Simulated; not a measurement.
Nudged elastic band run: AlClH₅NO

Input:

```yaml
crystal:
  periodic: [false, false, false]
  atoms:
    - { symbol: Al, position_ang: [-0.132321, -0.026668, 0.151405] }
    - { symbol: H, position_ang: [-0.14341, -0.950733, 1.435126] }
    - { symbol: Cl, position_ang: [1.752547, 0.310411, -0.863816] }
    - { symbol: "N", position_ang: [-1.560546, 0.001893, -0.904294] }
    - { symbol: H, position_ang: [-2.443516, -0.414988, -0.680433] }
    - { symbol: H, position_ang: [-1.581052, 0.356476, -1.841021] }
    - { symbol: O, position_ang: [0.022773, 1.738367, 1.140226] }
    - { symbol: H, position_ang: [0.809197, 2.222506, 0.909608] }
    - { symbol: H, position_ang: [-0.066372, 1.730736, 2.0859] }
basis:
  gaussian: { orbitals: def2-SVP }
hamiltonian:
  xc: hf
neb:
  order_check: false
  images: 7
  f_tol: 0.05
  max_iterations: 60
  final_atoms:
    - { symbol: Al, position_ang: [-0.03052335, 0.65526403, -0.67335035] }
    - { symbol: H, position_ang: [-0.02277775, -0.0371595, 3.47526945] }
    - { symbol: Cl, position_ang: [1.74643422, -0.18517781, -1.42998847] }
    - { symbol: "N", position_ang: [-1.57543953, 0.11407838, -1.29323662] }
    - { symbol: H, position_ang: [-1.70070491, -0.5953651, -1.98888283] }
    - { symbol: H, position_ang: [-2.46272921, 0.47060237, -0.99407211] }
    - { symbol: O, position_ang: [0.03677405, 1.8422126, 0.5161079] }
    - { symbol: H, position_ang: [0.76348532, 2.27585538, 0.92633828] }
    - { symbol: H, position_ang: [-0.09721884, 0.42768966, 2.89451574] }
  initial_path:
    images:
      - { positions_ang: [[-0.132321, -0.026668, 0.151405], [-0.14341, -0.950733, 1.435126], [1.752547, 0.310411, -0.863816], [-1.560546, 0.001893, -0.904294], [-2.443516, -0.414988, -0.680433], [-1.581052, 0.356476, -1.841021], [0.022773, 1.738367, 1.140226], [0.809197, 2.222506, 0.909608], [-0.066372, 1.730736, 2.0859]] }
      - { positions_ang: [[-0.10030087, -0.02201109, 0.11841191], [-0.1201432, -0.70599147, 1.55847739], [1.80268783, 0.21878354, -0.90984025], [-1.58118758, 0.0006381, -0.92339312], [-2.41410347, -0.51327008, -0.73113388], [-1.65208991, 0.46850117, -1.78834], [0.04243945, 1.79734325, 1.01530191], [0.72639798, 2.17053664, 1.07640453], [-0.04640023, 1.55346993, 2.01681252]] }
      - { positions_ang: [[-0.06828074, -0.01735418, 0.08541881], [-0.09687639, -0.46124994, 1.68182879], [1.85282866, 0.12715609, -0.9558645], [-1.60182916, -0.00061679, -0.94249225], [-2.38469093, -0.61155216, -0.78183476], [-1.72312782, 0.58052633, -1.73565901], [0.06210589, 1.8563195, 0.89037782], [0.64359896, 2.11856729, 1.24320105], [-0.02642845, 1.37620386, 1.94772503]] }
      - { positions_ang: [[-0.03626062, -0.01269727, 0.05242572], [-0.07360959, -0.21650841, 1.80518018], [1.90296949, 0.03552863, -1.00188874], [-1.62247075, -0.00187169, -0.96159137], [-2.3552784, -0.70983423, -0.83253564], [-1.79416573, 0.6925515, -1.68297801], [0.08177234, 1.91529575, 0.76545373], [0.56079994, 2.06659793, 1.40999758], [-0.00645668, 1.19893779, 1.87863755]] }
      - { positions_ang: [[-0.00424049, -0.00804036, 0.01943262], [-0.05034278, 0.02823313, 1.92853158], [1.95311031, -0.05609883, -1.04791299], [-1.64311233, -0.00312658, -0.98069049], [-2.32586586, -0.80811631, -0.88323652], [-1.86520364, 0.80457667, -1.63029701], [0.10143879, 1.97427201, 0.64052965], [0.47800091, 2.01462857, 1.57679411], [0.01351509, 1.02167171, 1.80955006]] }
      - { positions_ang: [[-0.0108112, 0.15778574, -0.15376312], [-0.04345152, 0.01188497, 2.31521604], [1.90144129, -0.08836857, -1.14343186], [-1.62619413, 0.02617466, -1.05882702], [-2.16957563, -0.75492851, -1.15964809], [-2.01458503, 0.72108309, -1.47124079], [0.0852726, 1.94125715, 0.60942421], [0.54937201, 2.07993527, 1.41418015], [-0.01416839, 0.8731762, 2.08079148]] }
      - { positions_ang: [[-0.01738192, 0.32361184, -0.32695886], [-0.03656027, -0.00446319, 2.70190051], [1.84977226, -0.12063832, -1.23895073], [-1.60927593, 0.0554759, -1.13696355], [-2.01328539, -0.70174071, -1.43605967], [-2.16396643, 0.63758952, -1.31218456], [0.06910642, 1.9082423, 0.57831877], [0.62074311, 2.14524197, 1.25156619], [-0.04185187, 0.72468069, 2.3520329]] }
      - { positions_ang: [[-0.02395263, 0.48943793, -0.50015461], [-0.02966901, -0.02081134, 3.08858498], [1.79810324, -0.15290806, -1.3344696], [-1.59235773, 0.08477714, -1.21510009], [-1.85699515, -0.64855291, -1.71247125], [-2.31334782, 0.55409594, -1.15312833], [0.05294024, 1.87522745, 0.54721334], [0.69211422, 2.21054868, 1.08895224], [-0.06953536, 0.57618517, 2.62327432]] }
      - { positions_ang: [[-0.03052335, 0.65526403, -0.67335035], [-0.02277775, -0.0371595, 3.47526945], [1.74643422, -0.18517781, -1.42998847], [-1.57543953, 0.11407838, -1.29323662], [-1.70070491, -0.5953651, -1.98888283], [-2.46272921, 0.47060237, -0.99407211], [0.03677405, 1.8422126, 0.5161079], [0.76348532, 2.27585538, 0.92633828], [-0.09721884, 0.42768966, 2.89451574]] }
```

Launched with:

```bash
$ dft run input.yaml --threads 1 --pin off --max-ram 2048MiB --backend cpu --events-out ev --progress --plain --runs-dir out
```

Output, in part (warnings, iteration lines, the closing report on the highest movable image, with atoms numbered from 0):

```
NEB end point (image 0): max|allowed force component| = 2.924e-2 eV/Å (the criterion of neb.relax_end_points is 1.000e-2)
NEB end point (image 8): max|allowed force component| = 2.269e-2 eV/Å (the criterion of neb.relax_end_points is 1.000e-2)
NEB iter   1: max|band force component| = 2.495e1 eV/Å  barrier→ = 4.7726 eV  barrier← = 4.9051 eV  Δτ_max = 0.2000 Å  (320 SCF iters)
NEB iter   2: max|band force component| = 4.491e0 eV/Å  barrier→ = 2.5035 eV  barrier← = 2.6360 eV  Δτ_max = 0.2000 Å  (226 SCF iters)
NEB iter   3: max|band force component| = 2.139e0 eV/Å  barrier→ = 1.5573 eV  barrier← = 1.6898 eV  Δτ_max = 0.1998 Å  (218 SCF iters)
NEB iter   4: max|band force component| = 2.136e0 eV/Å  barrier→ = 1.0916 eV  barrier← = 1.2241 eV  Δτ_max = 0.1001 Å  (219 SCF iters)
NEB iter   5: max|band force component| = 9.616e-1 eV/Å  barrier→ = 0.9554 eV  barrier← = 1.0879 eV  Δτ_max = 0.1976 Å  (226 SCF iters)
NEB iter   6: max|band force component| = 5.908e-1 eV/Å  barrier→ = 0.7190 eV  barrier← = 0.8515 eV  Δτ_max = 0.1975 Å  (221 SCF iters)
NEB iter   7: max|band force component| = 1.904e0 eV/Å  barrier→ = 0.6291 eV  barrier← = 0.7616 eV  CI = image 4  Δτ_max = 0.2000 Å  (215 SCF iters)
NEB iter   8: max|band force component| = 1.387e0 eV/Å  barrier→ = 1.0317 eV  barrier← = 1.1642 eV  CI = image 4  Δτ_max = 0.1570 Å  (215 SCF iters)
NEB iter   9: max|band force component| = 1.447e0 eV/Å  barrier→ = 1.4297 eV  barrier← = 1.5622 eV  CI = image 4  Δτ_max = 0.1910 Å  (210 SCF iters)
NEB iter  10: max|band force component| = 5.698e-1 eV/Å  barrier→ = 1.3860 eV  barrier← = 1.5185 eV  CI = image 4  Δτ_max = 0.1358 Å  (218 SCF iters)
NEB iter  11: max|band force component| = 3.732e-1 eV/Å  barrier→ = 1.3250 eV  barrier← = 1.4575 eV  CI = image 4  Δτ_max = 0.2000 Å  (213 SCF iters)
NEB iter  12: max|band force component| = 1.967e0 eV/Å  barrier→ = 1.3207 eV  barrier← = 1.4532 eV  CI = image 4  Δτ_max = 0.1020 Å  (217 SCF iters)
NEB iter  13: max|band force component| = 3.499e-1 eV/Å  barrier→ = 1.3128 eV  barrier← = 1.4453 eV  CI = image 4  Δτ_max = 0.1275 Å  (225 SCF iters)
NEB iter  14: max|band force component| = 2.242e-1 eV/Å  barrier→ = 1.3082 eV  barrier← = 1.4408 eV  CI = image 4  Δτ_max = 0.0601 Å  (219 SCF iters)
NEB iter  15: max|band force component| = 1.875e-1 eV/Å  barrier→ = 1.3056 eV  barrier← = 1.4382 eV  CI = image 4  Δτ_max = 0.0417 Å  (215 SCF iters)
NEB iter  16: max|band force component| = 8.089e-2 eV/Å  barrier→ = 1.3048 eV  barrier← = 1.4373 eV  CI = image 4  Δτ_max = 0.0474 Å  (217 SCF iters)
NEB iter  17: max|band force component| = 1.595e-1 eV/Å  barrier→ = 1.3046 eV  barrier← = 1.4371 eV  CI = image 4  Δτ_max = 0.0233 Å  (187 SCF iters)
NEB iter  18: max|band force component| = 3.134e-2 eV/Å  barrier→ = 1.3045 eV  barrier← = 1.4370 eV  CI = image 4  Δτ_max = 0.0000 Å  (445 SCF iters)
Total energy: -22678.20689732 eV, -833.4087316359 hartree
Atom 0 at    -0.102394     0.281204     0.048563 Å, force     0.003723    -0.000692     0.004312 eV/Å
Atom 1 at    -0.239411    -0.075514     1.785425 Å, force    -0.002491    -0.004620    -0.001151 eV/Å
Atom 2 at     1.737086    -0.491065    -0.670881 Å, force    -0.000634    -0.000128     0.000113 eV/Å
Atom 3 at    -1.554384     0.052086    -0.920449 Å, force    -0.010977     0.001423    -0.003343 eV/Å
Atom 4 at    -1.609222    -0.550315    -1.718784 Å, force     0.006436    -0.003354    -0.000905 eV/Å
Atom 5 at    -2.451263     0.458293    -0.736741 Å, force     0.003568     0.001653     0.002787 eV/Å
Atom 6 at     0.093103     1.863740     0.943374 Å, force    -0.004845     0.008901     0.010851 eV/Å
Atom 7 at     0.807174     2.486180     0.965550 Å, force     0.003275    -0.001176    -0.007974 eV/Å
Atom 8 at    -0.023389     0.943390     1.736645 Å, force     0.001944    -0.002006    -0.004689 eV/Å
Dipole moment:    -0.224889     0.423117     0.182913 e Å
```

The forces met the threshold. Beside the main top the profile has a ripple of under 15 meV (maxima at images 2, 4), which may be a very shallow well or noise. Neighbouring images differ by up to 1.3 eV, so the band resolves the path poorly. A vibrational analysis at the climbing image gives one clearly imaginary mode, 1742i cm⁻¹: a first-order saddle point. The orbitals stay closed-shell, which can raise the energy where a bond breaks towards radicals; this wasn't checked here.

Final band (atoms are numbered from 1 in the order of the input):

```json
{"image": "0", "path coordinate (Å)": "0.00", "energy (kcal/mol)": "0.0", "Al1–H2 (Å)": "1.58", "O7–H9 (Å)": "0.95", "H2–H9 (Å)": "2.76"}
{"image": "1", "path coordinate (Å)": "1.02", "energy (kcal/mol)": "1.4", "Al1–H2 (Å)": "1.58", "O7–H9 (Å)": "0.95", "H2–H9 (Å)": "2.95"}
{"image": "2", "path coordinate (Å)": "2.04", "energy (kcal/mol)": "2.9", "Al1–H2 (Å)": "1.58", "O7–H9 (Å)": "0.95", "H2–H9 (Å)": "2.78"}
{"image": "3", "path coordinate (Å)": "3.06", "energy (kcal/mol)": "2.6", "Al1–H2 (Å)": "1.59", "O7–H9 (Å)": "0.95", "H2–H9 (Å)": "2.22"}
{"image": "4", "path coordinate (Å)": "4.08", "energy (kcal/mol)": "30.1", "Al1–H2 (Å)": "1.78", "O7–H9 (Å)": "1.22", "H2–H9 (Å)": "1.04"}
{"image": "5", "path coordinate (Å)": "4.93", "energy (kcal/mol)": "0.8", "Al1–H2 (Å)": "2.34", "O7–H9 (Å)": "2.15", "H2–H9 (Å)": "0.75"}
{"image": "6", "path coordinate (Å)": "5.78", "energy (kcal/mol)": "-2.8", "Al1–H2 (Å)": "3.05", "O7–H9 (Å)": "2.83", "H2–H9 (Å)": "0.75"}
{"image": "7", "path coordinate (Å)": "6.63", "energy (kcal/mol)": "-3.0", "Al1–H2 (Å)": "3.69", "O7–H9 (Å)": "2.81", "H2–H9 (Å)": "0.75"}
{"image": "8", "path coordinate (Å)": "7.48", "energy (kcal/mol)": "-3.1", "Al1–H2 (Å)": "4.21", "O7–H9 (Å)": "2.77", "H2–H9 (Å)": "0.75"}
```

The run took 2.4 min on 1 thread of Intel(R) Xeon(R) Platinum 8488C (Sapphire Rapids), on a shared host, peak memory 0.17 GiB.
